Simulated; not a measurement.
Basis sets compared for trans-MnH(PMe3)(CO)4 (C7H10MnO4P). Total charge 0; singlet. Geometry PBE-D4/def2-SVP. The program on 6 threads of Intel Xeon on a shared host; times are rough, and most runs start from earlier orbitals.

```xyz
23

Mn    0.6566    1.3488   -0.5756
H     1.2386    2.6745   -1.1663
P    -0.2427   -0.5603    0.2521
C    -1.7706   -0.3187    1.2578
C    -0.7960   -1.7687   -1.0280
C     0.7902   -1.6122    1.3600
H    -2.1867   -1.2840    1.6109
H    -2.5291    0.2056    0.6443
H    -1.5310    0.3209    2.1298
H    -1.5316   -1.2781   -1.6950
H     0.0764   -2.0704   -1.6401
H    -1.2562   -2.6686   -0.5718
H     1.7059   -1.9279    0.8233
H     1.0994   -1.0243    2.2461
H     0.2305   -2.5097    1.6915
C     2.2110    0.9871    0.3008
O     3.1933    0.7339    0.8699
C    -0.9393    1.6076   -1.4068
O    -1.9746    1.7395   -1.9239
C     1.4070    0.8155   -2.1354
O     1.9158    0.5611   -3.1502
C     0.2313    2.5856    0.6773
O     0.0018    3.4431    1.4293
```

The restricted singlet is unstable towards broken spin symmetry in Hartree–Fock (as tested in another run); at PBE-D4/def2-SVP, PBE-D4/def2-TZVP, PBE0-D4/def2-SVP, PBE0-D4/def2-TZVP this wasn't settled.

Binding counts from free atoms (Mn sextet, H doublet, P quartet, C triplet, O triplet) in the same basis, without a counterpoise term.

```
           level  functions  energy (Eh)  HOMO (eV)  LUMO (eV)  binding per atom (eV)  wall time
 PBE-D4/def2-SVP        253   -2064.4714      -5.34      -1.47                   4.76      4.7 s
PBE0-D4/def2-SVP        253   -2064.4426      -6.64      -0.53                   4.48        9 s
```

(1) Estimate the rows for PBE-D4/def2-TZVP (with forces), PBE0-D4/def2-TZVP.

Answers

(1) 
```
                         level  functions  energy (Eh)  HOMO (eV)  LUMO (eV)  binding per atom (eV)  wall time
PBE-D4/def2-TZVP (with forces)        483   -2065.4130      -5.56      -1.67                   4.71       10 s
             PBE0-D4/def2-TZVP        483   -2065.3782      -6.79      -0.66                   4.45       20 s
```
